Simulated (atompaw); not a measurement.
Building the PAW (atompaw) potential for Sc (LDA (PW92), scalar-relativistic).

The input file (atompaw 4.2.0.5):

```
Sc 21
LDA-PW scalarrelativistic loggrid 1500 logderivrange -4 5 226
4 4 3 0 0 0
4 0 1.5
4 1 0
3 2 1.5
0 0 0
c
c
c
v
c
v
v
v
2
3.00 2.20 2.20 1.60
y
0.55
n
n
y
0.4
n
custom rrkj gramschmidtortho sinc
3 0 troulliermartins
3.00
3.00
1.25
3.00
2.75
3.00
PWSCFOUT
UPFDX 0.0125d0 UPFXMIN -7.d0 UPFZMESH 21.d0
END
```

Command:

```bash
atompaw < Sc.input > Sc.log
```

The program printed (summary file):

```
Completed calculations for Sc (AE)

 Exchange-correlation type: LDA, Perdew-Wang correlation

 Radial integration grid is logarithmic
 r0 =   3.8866614E-04 h =   8.1619889E-03   n =      1500 rmax =   8.0000000E+01

 Scalar relativistic calculation

 AEatom converged in  38 iterations
   nz     =  21.00
   delta  =       8.652750064084E-17

 All Electron Orbital energies:
  n  l      occupancy      energy
  1  0      2.0000000E+00 -3.2217846E+02
  2  0      2.0000000E+00 -3.4613803E+01
  3  0      2.0000000E+00 -3.8938540E+00
  4  0      1.5000000E+00 -2.8800125E-01
  2  1      6.0000000E+00 -2.8373894E+01
  3  1      6.0000000E+00 -2.3459846E+00
  4  1      0.0000000E+00 -9.8184938E-02
  3  2      1.5000000E+00 -1.6547149E-01

 Total energy
   Total                    :    -1524.59223907885325

 ---
 Completed calculations for Sc (SC)

 Exchange-correlation type: LDA, Perdew-Wang correlation

 Radial integration grid is logarithmic
 r0 =   3.8866614E-04 h =   8.1619889E-03   n =      1500 rmax =   8.0000000E+01

 Scalar relativistic calculation

 SCatom converged in   3 iterations
   nz     =  21.00
   delta  =       4.606820083022E-17

 Valence Electron Orbital energies:
  n  l      occupancy      energy
   4  0      1.5000000E+00 -2.8800125E-01
   3  1      6.0000000E+00 -2.3459846E+00
   4  1      0.0000000E+00 -9.8184938E-02
   3  2      1.5000000E+00 -1.6547149E-01

 Total energy
   Total                    :    -1524.59223907813362
   Valence                  :     -121.46476561113015

 PAW parameters:
       lmax =            2
         rc =    3.0065182933998802
        irc =         1098
   rc_shape =    2.2046750059294316
    rc_vloc =    2.2046750059294316
    rc_core =    1.6035123842975343
   Vloc: Norm-conserving Troullier-Martins with l= 3;e=   0.0000E+00
   Projector type: RRKJ pseudization + Gram-Schmidt ortho.
   Sinc^2 compensation charge shape zeroed at   2.2047E+00

 Number of basis functions     6
 No.   n  nodes  l      Energy         Cp coeff         Occ
  1    4    3    0   -0.2880013E+00  0.1000000E+01  0.1500000E+01
  2  999    4    0    0.5500000E+00  0.1206027E-01  0.0000000E+00
  3    3    1    1   -0.2345985E+01  0.1000000E+01  0.6000000E+01
  4    4    2    1   -0.9818494E-01  0.9318535E+00  0.0000000E+00
  5    3    0    2   -0.1654715E+00  0.1000000E+01  0.1500000E+01
  6  999    1    2    0.4000000E+00  0.7903501E+00  0.0000000E+00

 Eigenvalues of overlap operator (in the basis of projectors):
    1        3.38462209E-02
    2        7.00253933E-02
    3        4.60343473E-01
    4        2.90697479E+00
    5        3.02343096E+01
    6        1.53948296E+03

 Orbital leakage outside PAW augmentation regions
   orb  is_core?  %out_of_sphere
   1 0    T           0.00
   2 0    T           0.00
   3 0    T           0.08
   4 0    F          68.61
   2 1    T           0.00
   3 1    F           0.41
   4 1    F          88.44
   3 2    F          19.27

 Summary of PAW energies
   Total valence energy     :   -121.46476546359645
   Smooth energy            :      9.90989631743599
   One center               :   -131.37466178103244
   Smooth kinetic           :     30.38290718157235
   Vloc energy              :    -12.43807648106359
   Smooth exch-corr         :    -10.70087061877316
   One-center xc            :    -63.62202347365964
```

Note: ghost state, extra bound levels that the all-electron valence spectrum of the same l lacks: s at -9.9 eV. A true bound ghost makes a file unfit for plane-wave use.

The run took about 7.7 s on one core of a shared server CPU.
